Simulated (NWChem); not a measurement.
```csv
,SMILES,formula,geometry optimised at
A,[CH3][In]([NH2])[OH],CH6InNO,PBE-D3(BJ)/def2-SVP
B,[F][Mg][Br],MgBrF,PBE0/def2-SVP
C,OB(F)[SeH],BH2SeOF,B3LYP/6-31G* (spherical d)
D,C[O][Zn][I],CH3IOZn,PBE-D3(BJ)/def2-SVP
```

### Question
Rank by vertical ionisation energy (ΔSCF), lowest first, as NWChem gives it at B3LYP/def2-SVP; def2 core potentials past Kr. Flexible species stand in one conformer each, which need not be the lowest.

### Answer
A (8.81 eV), D (9.21 eV), C (9.69 eV), B (11.13 eV)
